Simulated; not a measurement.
Input (r2SCAN/def2-TZVP):

Input:
```yaml
crystal:
  periodic: [false, false, false]
  atoms:
    - {symbol: O, position_ang: [-1.05752451, -0.01592736, -0.05367498]}
    - {symbol: H, position_ang: [-1.26037887, 0.85551842, 0.34715648]}
    - {symbol: H, position_ang: [-1.15319404, -0.67761238, 0.66373553]}
    - {symbol: O, position_ang: [1.05733295, -0.02561551, 0.05369969]}
    - {symbol: H, position_ang: [1.26821314, 0.84344485, -0.34816737]}
    - {symbol: H, position_ang: [1.14689228, -0.68900791, -0.66292238]}
basis:
  gaussian:
    orbitals: def2-TZVP
hamiltonian:
  xc: {name: r2SCAN}
total_charge: 1
magnetization: {spin_polarized: true, initial_magnetization: 1}
relax: {f_tol: 0.003, max_steps: 100}
```

Output:

```
Functional definition: r2SCAN
integrals: 0.02 GiB planned
478 factors; their error is unknown
mean field: 0.22 GiB planned
mean field evaluation 1: about -4135.4175 eV, gradient 6.7e1 eV
mean field evaluation 2: about -4120.8467 eV, gradient 9.0e1 eV
mean field evaluation 4: about -4148.9329 eV, gradient 8.0e-1 eV
mean field evaluation 8: about -4148.9211 eV, gradient 3.2e-1 eV
mean field evaluation 16: about -4148.9213 eV, gradient 3.5e-5 eV
mean field -4148.92125220 eV, -152.4700437783 hartree, gradient 3.4e-5 eV, S^2 0.755765; 0 other end points of the search recorded, 0 dependent functions left out
the calculation of the forces begins
reference -4148.92125852 eV, -152.4700440108 hartree; 10, 9 occupied and 76, 77 virtual orbitals, 478 factors
relax step   1: F+E_penalty+E_count = -4148.92125220 eV  Δ(F+E_penalty+E_count) = +0.000e0 eV  max|allowed force component| = 7.359e-2 eV/Å  Δτ_max = 0.0000 Å  (29 SCF iters, accepted)
these checks for a lower state are left out or cut short: starts, cluster_reference, orbital_swaps, neighbouring_geometries, increment
integrals: 0.02 GiB planned
478 factors; their error is unknown
mean field: 0.22 GiB planned
mean field -4148.92167542 eV, -152.4700593315 hartree, gradient 1.7e-5 eV, S^2 0.755808; 0 other end points of the search recorded, 0 dependent functions left out
the calculation of the forces begins
reference -4148.92168171 eV, -152.4700595627 hartree; 10, 9 occupied and 76, 77 virtual orbitals, 478 factors
relax step   2: F+E_penalty+E_count = -4148.92167542 eV  Δ(F+E_penalty+E_count) = -4.232e-4 eV  max|allowed force component| = 3.962e-2 eV/Å  Δτ_max = 0.0173 Å  (34 SCF iters, accepted)
these checks for a lower state are left out or cut short: starts, cluster_reference, orbital_swaps, neighbouring_geometries, increment
integrals: 0.02 GiB planned
478 factors; their error is unknown
mean field: 0.22 GiB planned
mean field evaluation 32: about -4148.9224 eV, gradient 1.6e-5 eV
mean field -4148.92237488 eV, -152.4700850364 hartree, gradient 1.6e-5 eV, S^2 0.755794; 0 other end points of the search recorded, 0 dependent functions left out
the calculation of the forces begins
reference -4148.92238119 eV, -152.4700852683 hartree; 10, 9 occupied and 76, 77 virtual orbitals, 478 factors
relax step   3: F+E_penalty+E_count = -4148.92237488 eV  Δ(F+E_penalty+E_count) = -6.995e-4 eV  max|allowed force component| = 2.731e-2 eV/Å  Δτ_max = 0.0114 Å  (34 SCF iters, accepted)
these checks for a lower state are left out or cut short: starts, cluster_reference, orbital_swaps, neighbouring_geometries, increment
integrals: 0.02 GiB planned
478 factors; their error is unknown
mean field: 0.22 GiB planned
mean field -4148.92217615 eV, -152.4700777329 hartree, gradient 1.7e-5 eV, S^2 0.755801; 0 other end points of the search recorded, 0 dependent functions left out
the calculation of the forces begins
reference -4148.92218249 eV, -152.4700779661 hartree; 10, 9 occupied and 76, 77 virtual orbitals, 478 factors
relax step   4: F+E_penalty+E_count = -4148.92217615 eV  Δ(F+E_penalty+E_count) = +1.987e-4 eV  max|allowed force component| = 1.363e-1 eV/Å  Δτ_max = 0.0192 Å  (33 SCF iters, rejected (line search))
these checks for a lower state are left out or cut short: starts, cluster_reference, orbital_swaps, neighbouring_geometries, increment
integrals: 0.02 GiB planned
478 factors; their error is unknown
mean field: 0.22 GiB planned
mean field -4148.92263605 eV, -152.4700946341 hartree, gradient 1.3e-5 eV, S^2 0.755793; 0 other end points of the search recorded, 0 dependent functions left out
the calculation of the forces begins
reference -4148.92264237 eV, -152.4700948664 hartree; 10, 9 occupied and 76, 77 virtual orbitals, 478 factors
relax step   5: F+E_penalty+E_count = -4148.92263605 eV  Δ(F+E_penalty+E_count) = -2.612e-4 eV  max|allowed force component| = 1.419e-2 eV/Å  Δτ_max = 0.0094 Å  (34 SCF iters, accepted)
these checks for a lower state are left out or cut short: starts, cluster_reference, orbital_swaps, neighbouring_geometries, increment
integrals: 0.02 GiB planned
478 factors; their error is unknown
mean field: 0.22 GiB planned
mean field -4148.92276541 eV, -152.4700993879 hartree, gradient 1.6e-5 eV, S^2 0.755789; 0 other end points of the search recorded, 0 dependent functions left out
[...]
integrals: 0.02 GiB planned
478 factors; their error is unknown
mean field: 0.22 GiB planned
mean field -4148.92300134 eV, -152.4701080582 hartree, gradient 1.6e-5 eV, S^2 0.755784; 0 other end points of the search recorded, 0 dependent functions left out
the calculation of the forces begins
reference -4148.92300765 eV, -152.4701082902 hartree; 10, 9 occupied and 76, 77 virtual orbitals, 478 factors
relax step  14: F+E_penalty+E_count = -4148.92300134 eV  Δ(F+E_penalty+E_count) = -1.685e-5 eV  max|allowed force component| = 6.906e-3 eV/Å  Δτ_max = 0.0090 Å  (34 SCF iters, accepted)
these checks for a lower state are left out or cut short: starts, cluster_reference, orbital_swaps, neighbouring_geometries, increment
integrals: 0.02 GiB planned
478 factors; their error is unknown
mean field: 0.22 GiB planned
mean field evaluation 128: about -4148.9230 eV, gradient 1.6e-5 eV
mean field -4148.92301421 eV, -152.4701085312 hartree, gradient 1.6e-5 eV, S^2 0.755783; 0 other end points of the search recorded, 0 dependent functions left out
the calculation of the forces begins
reference -4148.92302052 eV, -152.4701087630 hartree; 10, 9 occupied and 76, 77 virtual orbitals, 478 factors
relax step  15: F+E_penalty+E_count = -4148.92301421 eV  Δ(F+E_penalty+E_count) = -1.287e-5 eV  max|allowed force component| = 5.790e-3 eV/Å  Δτ_max = 0.0098 Å  (34 SCF iters, accepted)
these checks for a lower state are left out or cut short: starts, cluster_reference, orbital_swaps, neighbouring_geometries, increment
integrals: 0.02 GiB planned
478 factors; their error is unknown
mean field: 0.22 GiB planned
mean field -4148.92301583 eV, -152.4701085907 hartree, gradient 1.6e-5 eV, S^2 0.755784; 0 other end points of the search recorded, 0 dependent functions left out
the calculation of the forces begins
reference -4148.92302214 eV, -152.4701088226 hartree; 10, 9 occupied and 76, 77 virtual orbitals, 478 factors
relax step  16: F+E_penalty+E_count = -4148.92301583 eV  Δ(F+E_penalty+E_count) = -1.621e-6 eV  max|allowed force component| = 1.358e-2 eV/Å  Δτ_max = 0.0147 Å  (33 SCF iters, accepted)
these checks for a lower state are left out or cut short: starts, cluster_reference, orbital_swaps, neighbouring_geometries, increment
integrals: 0.02 GiB planned
478 factors; their error is unknown
mean field: 0.22 GiB planned
mean field -4148.92302642 eV, -152.4701089799 hartree, gradient 1.6e-5 eV, S^2 0.755784; 0 other end points of the search recorded, 0 dependent functions left out
the calculation of the forces begins
reference -4148.92303273 eV, -152.4701092117 hartree; 10, 9 occupied and 76, 77 virtual orbitals, 478 factors
relax step  17: F+E_penalty+E_count = -4148.92302642 eV  Δ(F+E_penalty+E_count) = -1.059e-5 eV  max|allowed force component| = 1.327e-2 eV/Å  Δτ_max = 0.0042 Å  (36 SCF iters, accepted)
these checks for a lower state are left out or cut short: starts, cluster_reference, orbital_swaps, neighbouring_geometries, increment
integrals: 0.02 GiB planned
478 factors; their error is unknown
mean field: 0.22 GiB planned
mean field -4148.92303028 eV, -152.4701091217 hartree, gradient 1.6e-5 eV, S^2 0.755783; 0 other end points of the search recorded, 0 dependent functions left out
the calculation of the forces begins
reference -4148.92303659 eV, -152.4701093535 hartree; 10, 9 occupied and 76, 77 virtual orbitals, 478 factors
relax step  18: F+E_penalty+E_count = -4148.92303028 eV  Δ(F+E_penalty+E_count) = -3.858e-6 eV  max|allowed force component| = 8.566e-3 eV/Å  Δτ_max = 0.0008 Å  (36 SCF iters, accepted)
these checks for a lower state are left out or cut short: starts, cluster_reference, orbital_swaps, neighbouring_geometries, increment
integrals: 0.02 GiB planned
478 factors; their error is unknown
mean field: 0.22 GiB planned
mean field evaluation 160: about -4148.9230 eV, gradient 1.6e-5 eV
mean field -4148.92303543 eV, -152.4701093111 hartree, gradient 1.6e-5 eV, S^2 0.755782; 0 other end points of the search recorded, 0 dependent functions left out
the calculation of the forces begins
reference -4148.92304174 eV, -152.4701095428 hartree; 10, 9 occupied and 76, 77 virtual orbitals, 478 factors
relax step  19: F+E_penalty+E_count = -4148.92303543 eV  Δ(F+E_penalty+E_count) = -5.153e-6 eV  max|allowed force component| = 3.232e-3 eV/Å  Δτ_max = 0.0041 Å  (34 SCF iters, accepted)
these checks for a lower state are left out or cut short: starts, cluster_reference, orbital_swaps, neighbouring_geometries, increment
integrals: 0.02 GiB planned
478 factors; their error is unknown
mean field: 0.22 GiB planned
mean field -4148.92303997 eV, -152.4701094779 hartree, gradient 1.6e-5 eV, S^2 0.755781; 0 other end points of the search recorded, 0 dependent functions left out
the calculation of the forces begins
reference -4148.92304627 eV, -152.4701097095 hartree; 10, 9 occupied and 76, 77 virtual orbitals, 478 factors
relax step  20: F+E_penalty+E_count = -4148.92303997 eV  Δ(F+E_penalty+E_count) = -4.538e-6 eV  max|allowed force component| = 1.523e-3 eV/Å  Δτ_max = 0.0079 Å  (34 SCF iters, accepted)
these checks for a lower state are left out or cut short: starts, cluster_reference, orbital_swaps, neighbouring_geometries, increment
integrals: 0.02 GiB planned
478 factors; their error is unknown
mean field: 0.22 GiB planned
mean field -4148.92303294 eV, -152.4701092195 hartree, gradient 1.6e-5 eV, S^2 0.755783; 0 other end points of the search recorded, 0 dependent functions left out
the calculation of the forces begins
reference -4148.92303924 eV, -152.4701094512 hartree; 10, 9 occupied and 76, 77 virtual orbitals, 478 factors
relax step  21: F+E_penalty+E_count = -4148.92303294 eV  Δ(F+E_penalty+E_count) = +7.030e-6 eV  max|allowed force component| = 2.044e-2 eV/Å  Δτ_max = 0.0240 Å  (34 SCF iters, rejected (line search))
these checks for a lower state are left out or cut short: starts, cluster_reference, orbital_swaps, neighbouring_geometries, increment
integrals: 0.02 GiB planned
478 factors; their error is unknown
mean field: 0.22 GiB planned
mean field -4148.92304460 eV, -152.4701096481 hartree, gradient 1.6e-5 eV, S^2 0.755782; 0 other end points of the search recorded, 0 dependent functions left out
the calculation of the forces begins
reference -4148.92305090 eV, -152.4701098796 hartree; 10, 9 occupied and 76, 77 virtual orbitals, 478 factors
relax step  22: F+E_penalty+E_count = -4148.92304460 eV  Δ(F+E_penalty+E_count) = -4.631e-6 eV  max|allowed force component| = 4.420e-3 eV/Å  Δτ_max = 0.0117 Å  (33 SCF iters, accepted)
these checks for a lower state are left out or cut short: starts, cluster_reference, orbital_swaps, neighbouring_geometries, increment
integrals: 0.02 GiB planned
478 factors; their error is unknown
mean field: 0.22 GiB planned
mean field evaluation 192: about -4148.9230 eV, gradient 1.6e-5 eV
mean field -4148.92304585 eV, -152.4701096939 hartree, gradient 1.6e-5 eV, S^2 0.755782; 0 other end points of the search recorded, 0 dependent functions left out
the calculation of the forces begins
reference -4148.92305215 eV, -152.4701099255 hartree; 10, 9 occupied and 76, 77 virtual orbitals, 478 factors
relax step  23: F+E_penalty+E_count = -4148.92304585 eV  Δ(F+E_penalty+E_count) = -1.247e-6 eV  max|allowed force component| = 7.672e-3 eV/Å  Δτ_max = 0.0110 Å  (33 SCF iters, accepted)
these checks for a lower state are left out or cut short: starts, cluster_reference, orbital_swaps, neighbouring_geometries, increment
integrals: 0.02 GiB planned
478 factors; their error is unknown
mean field: 0.22 GiB planned
mean field -4148.92304750 eV, -152.4701097546 hartree, gradient 1.6e-5 eV, S^2 0.755781; 0 other end points of the search recorded, 0 dependent functions left out
the calculation of the forces begins
reference -4148.92305380 eV, -152.4701099861 hartree; 10, 9 occupied and 76, 77 virtual orbitals, 478 factors
relax step  24: F+E_penalty+E_count = -4148.92304750 eV  Δ(F+E_penalty+E_count) = -1.652e-6 eV  max|allowed force component| = 2.490e-3 eV/Å  Δτ_max = 0.0010 Å  (36 SCF iters, accepted)
these checks for a lower state are left out or cut short: starts, cluster_reference, orbital_swaps, neighbouring_geometries, increment
integrals: 0.02 GiB planned
478 factors; their error is unknown
mean field: 0.22 GiB planned
mean field -4148.92304772 eV, -152.4701097626 hartree, gradient 1.6e-5 eV, S^2 0.755781; 0 other end points of the search recorded, 0 dependent functions left out
the calculation of the forces begins
reference -4148.92305402 eV, -152.4701099941 hartree; 10, 9 occupied and 76, 77 virtual orbitals, 478 factors
relax step  25: F+E_penalty+E_count = -4148.92304772 eV  Δ(F+E_penalty+E_count) = -2.189e-7 eV  max|allowed force component| = 1.231e-3 eV/Å  Δτ_max = 0.0039 Å  (34 SCF iters, accepted)
integrals: 0.02 GiB planned
478 factors; their error is unknown
mean field: 0.22 GiB planned
mean field evaluation 224: about -4148.9229 eV, gradient 3.2e-1 eV
mean field -4148.92304772 eV, -152.4701097626 hartree, gradient 1.6e-5 eV, S^2 0.755781; 1 other end points of the search recorded, 0 dependent functions left out
the calculation of the forces begins
reference -4148.92305402 eV, -152.4701099941 hartree; 10, 9 occupied and 76, 77 virtual orbitals, 478 factors
Total energy: -4148.92305402 eV, -152.4701099941 hartree
Atom 0 at    -1.059555     0.047306    -0.068723 Å, force     0.000195     0.000493     0.001231 eV/Å
Atom 1 at    -1.201052     0.836406     0.495495 Å, force    -0.000752    -0.001027    -0.000362 eV/Å
Atom 2 at    -1.199440    -0.721789     0.522896 Å, force     0.000344     0.000535    -0.000554 eV/Å
Atom 3 at     1.059946     0.037614     0.068673 Å, force    -0.000191     0.000493    -0.001231 eV/Å
Atom 4 at     1.208712     0.824704    -0.496484 Å, force     0.000743    -0.001034     0.000363 eV/Å
Atom 5 at     1.192730    -0.733441    -0.522030 Å, force    -0.000339     0.000539     0.000554 eV/Å
Dipole moment:     0.000061     0.013217    -0.000008 e Å
```

It need not be the lowest isomer of its formula.
